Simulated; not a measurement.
Reactions of C₂H₇NOSi (`NC1([SiH3])CO1`).

Calculated with an electronic-structure code (gas phase, PBE0-D4/def2-TZVP geometries, no zero-point term in ΔE). CCSD(T)/CBS adds triple-zeta CCSD(T) − MP2 to the extrapolated MP2 energy (def2 sets, frozen cores). This one scheme is used for every species. Functionals use def2-TZVPP. def2 core potentials past Kr. For As, In outer-core shells are correlated without core-valence functions, which leaves a few kJ/mol of doubt a bond. Scalar relativity is left out up to krypton. Each species was taken in one conformer, which may not be the lowest.

| reaction | CCSD(T)/CBS(def2) (kJ/mol) |
| --- | --- |
| `NC1([SiH3])CO1` → `C/C(O)=N\[SiH3]` | -189 |
| `NC1([SiH3])CO1` + `[CH3][AlH][S][SiH3]` → `[SiH3][CH2][AlH][S][SiH3]` + `NC1CO1` | ? |
| `NC1([SiH3])CO1` + H₂ → `[SiH3]C1CO1` + NH₃ | -61 |
| `NC1([SiH3])CO1` + `CO[AsH2]` → `CO[AsH][SiH3]` + `NC1CO1` | -29 |
| `NC1([SiH3])CO1` + `[OH][InH][Cl]` → `[SiH3][O][InH][Cl]` + `NC1CO1` | -115 |
| `NC1([SiH3])CO1` → `NC1CO1` + `[SiH2]` | 223 |
| `NC1([SiH3])CO1` + H–F → `NC1(F)CO1` + SiH₄ | ? |
| `NC1([SiH3])CO1` + H₂ → `NC1CO1` + SiH₄ | ? |
| `NC1([SiH3])CO1` + H₂S → `[SiH3]C1(S)CO1` + NH₃ | 0 |
| `NC1([SiH3])CO1` → `CN1C[SiH]1O` | -186 |

Task: Fill in the missing values. (Best estimate.)

Result: the program gave: `NC1([SiH3])CO1` + `[CH3][AlH][S][SiH3]` → `[SiH3][CH2][AlH][S][SiH3]` + `NC1CO1`: -23.9 kJ/mol; `NC1([SiH3])CO1` + H–F → `NC1(F)CO1` + SiH₄: +38.4 kJ/mol; `NC1([SiH3])CO1` + H₂ → `NC1CO1` + SiH₄: -33.3 kJ/mol.

Largest T1 diagnostic: 0.015, for `[OH][InH][Cl]`.

Wall-clock times of runs on species here (2 to 14 atoms): PBE0-D4/def2-TZVPP single point (19 runs), 0.05 to 8 s each; PBE0-D4/def2-TZVP vibrational analysis (16 runs), 0.15 s to 13 min each. They ran on 2 to 4 threads of various AMD EPYC, Arm Neoverse and Intel Xeon processors (where recorded). Some hosts were shared, and the program was a development build.
